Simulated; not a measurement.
Species: Cu4+. Configuration: [Ar] 3d7.

All-electron calculation, non-relativistic Kohn-Sham, r2SCAN, spin-polarised, spherical densities, point nucleus; open shells are filled with parallel spins first; meta-GGA in the generalised Kohn-Sham scheme. Program: a radial shooting solver on a logarithmic mesh with Libxc functionals.

Energy parts (hartree):
| part | energy |
|---|---|
| total | -1635.90285 |
| kinetic | 1634.84650 |
| electron-nucleus | -3851.70204 |
| Hartree | 646.11735 |
| exchange-correlation | -65.16466 |

Orbitals (lengths in bohr, moments of r in powers of bohr; r(max) is where P^2 peaks):
orbital	occ.	eigenvalue (hartree)	<r^2>	r(max)
1s up	1	-325.0349	0.003754	0.03489
1s down	1	-325.0353	0.003754	0.03489
2s up	1	-41.30984	0.06704	0.1997
2s down	1	-41.20535	0.06681	0.1995
2p up	3	-36.46787	0.05300	0.1597
2p down	3	-36.39047	0.05277	0.1596
3s up	1	-6.84890	0.5736	0.6166
3s down	1	-6.66299	0.5795	0.6180
3p up	3	-5.30787	0.6193	0.6163
3p down	3	-5.12133	0.6286	0.6184
3d up	5	-2.71093	0.7783	0.5763
3d down	2	-2.52413	0.8204	0.5823
4s up	0	-1.71504	4.128	1.728
4s down	0	-1.66004	4.317	1.765
4p up	0	-1.36190	5.244	1.929
4p down	0	-1.32081	5.507	1.974

The highest occupied level is 3d down at -68.685 eV. The density falls to 0.001 e/bohr^3 at r = 2.41 bohr. The spin density at the nucleus is -0.545 e/bohr^3 (1s 0.011, 2s -2.392, 3s 1.836), a Fermi contact field of -28.6 T. Spin moment in Bohr magnetons: 3. For comparison, the ionisation energy in NIST's Atomic Spectra Database is 80 eV (semi-empirical). In exact Kohn-Sham theory the highest level is minus the ionisation energy, but local and semilocal functionals leave it too shallow, through self-interaction and a potential that decays too fast; potentials with the right tail come closer. The electron density at the nucleus is 1.663e+04 e/bohr^3. Summed over all electrons, <r^2> = 10.89 bohr^2, which gives a Langevin (diamagnetic) susceptibility term of -8.62 x 10^-6 cm^3/mol. Virial ratio -V/T = 2.00065.

Run on one thread of a shared host, so times are rough (Arm Neoverse V2): 0.12 s of CPU time, 0.12 s wall, 11 iterations on 2476 mesh points.
